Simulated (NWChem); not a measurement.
```tsv
	SMILES	formula	geometry optimised at
A	[NH2][Mg][OH]	MgNH3O	PBE0/def2-SVP
B	[Al]([CH]=C)([NH2])[Cl]	C2H5AlClN	PBE0/def2-SVP
C	O[SiH](S)S	SiH4S2O	PBE0/def2-SVP
D	COB(F)[SeH]	CH4BFOSe	PBE0/def2-SVP
```

Task: Rank by dipole moment, lowest first, as NWChem gives it at TPSS/def2-SVP. Flexible species stand in one conformer each, which need not be the lowest.

Result: A (0.39 D), D (1.62 D), B (2.58 D), C (2.88 D)
